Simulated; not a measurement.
All-electron calculation, scalar-relativistic Kohn-Sham, LDA (Slater exchange, Perdew-Wang correlation), spin-polarised, spherical densities, finite nucleus; open shells are filled with parallel spins first (spin-orbit coupling, left out, can overturn this in heavy ions); Fermi nuclear charge, rms radius of each element as measured or else 0.836 A^(1/3) + 0.57 fm. Program: a radial shooting solver on a logarithmic mesh with Libxc functionals. Response by self-consistent Sternheimer equations with the Hartree and adiabatic LDA kernel, the relativistic mass of each level held fixed and spin-orbit coupling left out. For heavy and open-shell atoms this level of theory can miss by tens of per cent. Estimate the static dipole polarisabilities of Bh ([Rn] 5f14 6d5 7s2) and I ([Kr] 4d10 5s2 5p5) and the C6 coefficients of the three pairs.

Answer. alpha = 51.93 and 34.12 bohr^3; C6 = 663.9 (Bh-Bh), 494.2 (Bh-I), 370.8 (I-I) hartree bohr^6.

Cost: of two timed runs behind this, the shorter needed 1.6 s of wall time and the longer 2.8 s, on one thread (processor not recorded).
